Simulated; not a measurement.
`CB(O)Br` + `CC[BH][GeH3]` → `CCB(O)Br` + `C[BH][GeH3]`  (redistribution)

Isolated molecules relaxed with PBE0-D4/def2-TZVP; ΔE leaves out vibrations. CCSD(T)/CBS is the MP2 limit (def2-TZVPP, def2-QZVPP) plus CCSD(T) − MP2 in def2-TZVPP, frozen cores. Functionals use def2-TZVPP. B3LYP here is the variant with VWN-RPA as its local correlation; programs differ in this. For Br, Ge outer-core shells are correlated without core-valence functions, which leaves a few kJ/mol of doubt a bond. Scalar relativity is left out up to krypton. Each species was taken in one conformer, which may not be the lowest.

`CB(O)Br`:

```xyz
8

C     0.600   -0.738    0.446
B    -0.334    0.302   -0.232
O    -0.033    1.612   -0.272
Br   -2.005   -0.284   -1.061
H     1.494   -0.271    0.862
H     0.070   -1.263    1.247
H     0.902   -1.507   -0.271
H    -0.693    2.149   -0.720
```

`CC[BH][GeH3]`:

```xyz
13

C    -0.503   -1.392   -0.731
C    -1.244   -0.301    0.028
B    -0.477    0.959    0.507
Ge    1.584    1.132    0.416
H     0.356   -1.758   -0.163
H    -1.146   -2.249   -0.946
H    -0.124   -1.019   -1.685
H    -1.656   -0.701    0.974
H    -2.151    0.015   -0.506
H    -1.114    1.855    0.986
H     2.068    1.065   -1.048
H     2.271   -0.042    1.146
H     2.136    2.435    1.022
```

`CCB(O)Br`:

```xyz
11

C     0.465   -1.272    0.541
C    -0.117   -0.283   -0.464
B    -0.085    1.232   -0.061
O    -1.051    2.123   -0.358
Br    1.439    1.972    0.877
H     0.428   -2.293    0.157
H     1.505   -1.032    0.767
H    -0.086   -1.250    1.484
H    -1.146   -0.568   -0.721
H     0.446   -0.353   -1.406
H    -1.797    1.724   -0.817
```

`C[BH][GeH3]`:

Z-matrix (Å, degrees):
```
C
B 1 1.548
H 1 1.106 2 102.9
H 1 1.093 2 114.7 3 113.8
H 1 1.091 2 116.2 3 -115.3
Ge 2 2.066 1 123.5 3 93.8
H 2 1.200 1 119.3 3 -83.2
H 6 1.542 2 112.1 1 -127.5
H 6 1.544 2 109.4 1 114.7
H 6 1.542 2 113.8 1 -5.0
```

```tsv
level	ΔE (kJ/mol)	difference from CCSD(T)/CBS
PBE-D4	12.3	1.6
r2SCAN-D4	12.6	1.9
PBE0-D4	11.9	1.2
B3LYP-D4	11.9	1.2
ωB97X-V	11.1	0.4
ωB97M-V	11.5	0.8
B2PLYP	11.0	0.3
PBE	11.9	1.2
r2SCAN	12.5	1.8
PBE0	11.6	0.9
B3LYP	11.2	0.5
HF/def2-TZVPP	11.1	0.4
MP2/def2-TZVPP	10.6	-0.1
SCS-MP2/def2-TZVPP	10.4	-0.3
CCSD/def2-TZVPP	10.6	-0.1
CCSD(T)/def2-TZVPP	10.7	0.0
HF/def2-QZVPP	10.9	0.2
MP2/def2-QZVPP	10.6	-0.1
SCS-MP2/def2-QZVPP	10.4	-0.3
HF/CBS(def2)	10.8	0.1
MP2/CBS(def2)	10.7	0.0
CCSD/CBS(def2)	10.7	0.0
CCSD(T)/CBS	10.7	0
```

Largest T1 diagnostic among the species: 0.012.

CCSD(T)/CBS has its own doubt, a few kJ/mol and more with outer-core shells, so smaller differences from it don't rank the levels.

Wall times of runs on species here (8 to 13 atoms): PBE-D4/def2-TZVPP single point (4 runs), 2.1 to 3.5 s each; B3LYP-D4/def2-TZVPP single point (4 runs), 3.5 to 6 s each; wB97X-V/def2-TZVPP single point (4 runs), 6 to 11 s each; wB97M-V/def2-TZVPP single point (4 runs), 11 to 16 s each; PBE0-D4/def2-TZVP relaxation (4 runs), 20 to 51 s each; CCSD(T)/def2-TZVPP single point (4 runs), 67 s to 4.3 min each. They ran on 2 to 4 threads of Arm Neoverse V1 or Arm Neoverse V2 (where recorded). Some hosts were shared, and the program was a development build.
